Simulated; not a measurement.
One start relaxed at several levels (unnamed code in def2-TZVP with def2 ECPs; the program runs unrestricted): HfBr3, multiplicity 2.

```xyz
4

Hf    -0.0411     0.0185     0.0547
Br    -1.9098    -1.5161    -0.2608
Br    -0.0129     2.2152    -1.0220
Br     1.9639    -0.7176     1.2281
```
Charge 0, spin multiplicity 2.

Bonds are judged by distance (1.2 times the sum of covalent radii, 1.32 for bridging hydrogen, 1.5 where pieces are held stiffly; atoms across a flat four-ring of two O, N, S or halogen bridges, and doubly bridged s-block atoms, are not joined).

The multiplicity alone is fixed; the levels may sit in different spatial states.

```
level         first stationary point  lowering from it (kcal/mol)              final structure  point group  Br–Hf bonds (Å)  lowest mode (cm⁻¹)  rough cost (core-s, shared machine)
------------  ----------------------  ---------------------------  ---------------------------  -----------  ---------------  ------------------  -----------------------------------
PBE                          minimum                          0.0  same bonds, trigonal planar          D3h            2.486                  38                                  200
r2SCAN                       minimum                          0.0  same bonds, trigonal planar          D3h            2.481                  40                                  400
B3LYP (VWN5)                 minimum                          0.0  same bonds, trigonal planar          D3h   2.496 to 2.497                  42                                  400
PBE0                         minimum                          0.0  same bonds, trigonal planar          D3h            2.477                  41                                  500
```

No other multiplicity that converged ends lower. At the end point <S²> = 0.75. Spin–orbit coupling is left out, which matters for heavy atoms.
